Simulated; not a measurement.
Values are calculated unless marked as measured or tabulated.
Q: These are the eigenvalues of the occupied orbitals of an atom or ion with whole-number occupations (eV). Code: a radial shooting solver on a logarithmic mesh with Libxc functionals. Model: scalar-relativistic Kohn-Sham, PBE, spin-polarised, spherical densities, point nucleus.

| orbital | eigenvalue |
|---|---|
| 1s down | -103104.2 |
| 1s up | -103104.2 |
| 2s up | -20240.85 |
| 2s down | -20240.79 |
| 2p up | -17362.26 |
| 2p down | -17362.21 |
| 3s up | -6251.032 |
| 3s down | -6249.318 |
| 3p up | -5437.650 |
| 3p down | -5435.869 |
| 3d up | -4681.498 |
| 3d down | -4680.140 |
| 4s up | -2624.426 |
| 4s down | -2622.115 |
| 4p up | -2336.629 |
| 4p down | -2334.487 |
| 4d up | -2041.026 |
| 4d down | -2038.867 |
| 4f up | -1751.300 |

Which element is it, and in what charge state? The configuration may be excited. Open shells, if any, are filled with parallel spins first.

A: Z = 87, francium, charge +40: Fr40+ in [Kr] 4d10 4f1. The list shows which subshells hold electrons but not how many an open one holds; the 1s level, -3789 hartree, gives Z - s = 87.1 by -(Z - s)^2/2, which with screening and relativity narrows Z to a few neighbours, and the depths of the outer levels then fix element, charge and occupations together.

Time and hardware: the run behind this took 0.26 s on one thread (processor not recorded).
